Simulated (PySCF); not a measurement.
**How the method moves the HOMO and LUMO of `F/C=C/CC(F)F`**

Species: C₄H₅F₃.
Structure used (PBE0-D3(BJ)/def2-SVP), in Å, numbered top down from 1:
```xyz
12
C4H5F3 angstrom
F      2.972    0.606    0.776
C      1.910    0.446   -0.003
C      0.847   -0.259    0.367
C     -0.344   -0.447   -0.514
C     -1.621    0.082    0.101
F     -1.870   -0.553    1.271
F     -1.508    1.401    0.366
H      2.015    0.953   -0.969
H      0.839   -0.718    1.360
H     -0.507   -1.518   -0.723
H     -0.202    0.053   -1.485
H     -2.497   -0.063   -0.557
```

Basis pcSseg-1 throughout (PySCF), one geometry. Geometry: PBE0-D3(BJ)/def2-SVP, one conformer, isolated molecule.

Task: How do the orbital energies, the gap and the dipole change with the method?

Result: 
| method | kind | HOMO (eV) | LUMO (eV) | gap (eV) | μ (D) | SCF cycles |
| --- | --- | --- | --- | --- | --- | --- |
| B97-D | GGA | -6.23 | -0.72 | 5.51 | 2.70 | 15 |
| PBE | GGA | -6.25 | -0.80 | 5.45 | 2.61 | 14 |
| KT3 | GGA | -6.29 | -0.76 | 5.53 | 2.59 | 16 |
| KT2 | GGA | -6.31 | -0.80 | 5.51 | 2.64 | 16 |
| B3LYP | global hybrid | -7.30 | -0.06 | 7.24 | 2.87 | 14 |
| PBE0 | global hybrid | -7.53 | 0.19 | 7.73 | 2.90 | 13 |
| BHandHLYP | global hybrid | -8.65 | 1.28 | 9.93 | 3.14 | 13 |

The HOMO spans 2.42 eV, from B97-D down to BHandHLYP, and the gap runs from 5.45 eV (PBE) to 9.93 eV (BHandHLYP). Over the methods B97-D (0 %), PBE (0 %), KT3 (0 %), KT2 (0 %), B3LYP (20 %), PBE0 (25 %), BHandHLYP (50 %), a straight line through the gap against the share of exact exchange rises by 0.89 eV for each 10 % (correlation coefficient 1.000). The dipole ranges from 2.59 D (KT3) to 3.14 D (BHandHLYP). This basis has no diffuse functions.

Wall-clock times with 12 atoms in the input: PBE0/pcSseg-1 NMR shielding, 10 s; B3LYP/pcSseg-1 NMR shielding, 10 s; BHandHLYP/pcSseg-1 NMR shielding, 11 s; PBE/pcSseg-1 NMR shielding, 16 s; B97-D/pcSseg-1 NMR shielding, 17 s; KT2/pcSseg-1 NMR shielding, 18 s; KT3/pcSseg-1 NMR shielding, 18 s. They ran on one thread of Arm Neoverse V1. The times give a sense of scale, and aren't a controlled comparison. The hosts were shared, so the times are rough.
